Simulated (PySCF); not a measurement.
Input for PySCF: R-HF/STO-3G on AlH5O (SMILES O.[AlH3]), a point of a bond scan (R = 3.180 Å).

```python
from pyscf import gto, scf, dft, mp
from pyscf.data.elements import chemcore

mol = gto.M(
    atom='''
    Al   -0.69794648    0.35567590   -0.10877087
    H    -1.17342306    1.36317642    2.86928545
    H    -0.19695153    1.43627868   -1.17086149
    H    -1.50817342   -0.89128246   -0.67101265
    O     1.06451191   -0.61188158    0.22513145
    H     1.76118518   -0.07063377    0.61838144
    H     1.43683357   -1.06252270   -0.54379479
    ''',
    basis='sto-3g',
    charge=0, spin=0, verbose=3, max_memory=1800)
mf = scf.RHF(mol)
mf.conv_tol = 1e-8
mf.max_cycle = 100
mf.kernel()
if not mf.converged:
    mf = mf.newton().run(mf.mo_coeff, mf.mo_occ)
```

The log:

```
converged SCF energy = -315.434745587367
```

Self-consistency was reached.

Cost: around 0.19 core-seconds (rough).
